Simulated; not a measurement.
Input file for C8H4Hf (`C#[C][Hf]([C]#C)([C]#C)[C]#C`):

```yaml
crystal:
  periodic: [false, false, false]
  atoms:
    - {symbol: C, position_ang: [3.098596, -1.045241, -0.872251]}
    - {symbol: C, position_ang: [1.985170, -0.668561, -0.561230]}
    - {symbol: Hf, position_ang: [0.000146, -0.001064, 0.000009]}
    - {symbol: C, position_ang: [-1.303894, -0.072072, -1.730631]}
    - {symbol: C, position_ang: [-2.036440, -0.105259, -2.700487]}
    - {symbol: C, position_ang: [0.103698, 2.033970, 0.740553]}
    - {symbol: C, position_ang: [0.157913, 3.177122, 1.151164]}
    - {symbol: C, position_ang: [-0.784495, -1.296644, 1.551374]}
    - {symbol: C, position_ang: [-1.220381, -2.026080, 2.421009]}
    - {symbol: H, position_ang: [4.075945, -1.376038, -1.145615]}
    - {symbol: H, position_ang: [-2.679142, -0.135477, -3.552184]}
    - {symbol: H, position_ang: [0.207002, 4.180142, 1.512966]}
    - {symbol: H, position_ang: [-1.604107, -2.664808, 3.185303]}
basis:
  gaussian: {orbitals: def2-TZVPP}
correlation: {method: ccsd_t}
output: {orbitals: {seedname: orbitals}}
```

```sh
$ dft run in.yaml --threads 2 --pin off --events-out ev --progress --plain --max-ram 32768MiB --backend cuda --devices 0, --max-vram 18GiB
```

Log, shortened:

```
Functional definition: HF
2227 factors; integrals over basis functions are off by at most 1.2e-3 eV
mean field evaluation 1: about -9588.4301 eV, gradient 5.5e1 eV
mean field evaluation 2: about -9589.0635 eV, gradient 5.5e1 eV
mean field evaluation 4: about -9596.8529 eV, gradient 6.5e0 eV
mean field evaluation 8: about -9597.0051 eV, gradient 5.7e-1 eV
mean field -9597.00640531 eV, -352.6834803105 hartree, gradient 2.1e-6 eV, S^2 0.000000; 0 other end points of the search recorded, 0 dependent functions left out
8 core orbitals not correlated: weight in the atoms' cores, before any rotation towards them, 1.000 or more for the frozen orbitals, at most 0.000 for the correlated occupied ones
reference -9597.00640531 eV, -352.6834803105 hartree; 24, 24 occupied and 328, 328 virtual orbitals, 2227 factors
second order -40.69098814 eV of doubles, -0.00000000 eV of singles
cycle   1  -39.58922636 eV  change     1.1e0 eV  update   1.9e-1
cycle   2  -40.84312200 eV  change    -1.3e0 eV  update   6.4e-2
cycle   3  -41.15577514 eV  change   -3.1e-1 eV  update   3.1e-2
cycle   4  -41.17155706 eV  change   -1.6e-2 eV  update   1.1e-2
cycle   5  -41.17384105 eV  change   -2.3e-3 eV  update   3.6e-3
cycle   6  -41.17807301 eV  change   -4.2e-3 eV  update   1.0e-3
cycle   7  -41.17868121 eV  change   -6.1e-4 eV  update   4.1e-4
cycle   8  -41.17873728 eV  change   -5.6e-5 eV  update   1.4e-4
cycle   9  -41.17885951 eV  change   -1.2e-4 eV  update   5.6e-5
cycle  10  -41.17885134 eV  change    8.2e-6 eV  update   2.1e-5
perturbative correction -2.36702981 eV, -0.0869867409 hartree
Total energy: -9640.55228645 eV, -354.2837619260 hartree
```

Hardware: 2 threads of an AMD EPYC 7R13 on a shared host and a share of an NVIDIA H100 80 GB. Wall time 31 s, peak host memory 0.94 GiB.

Correlation energy per correlated electron: -0.907 eV. T1 diagnostic: 0.0153.
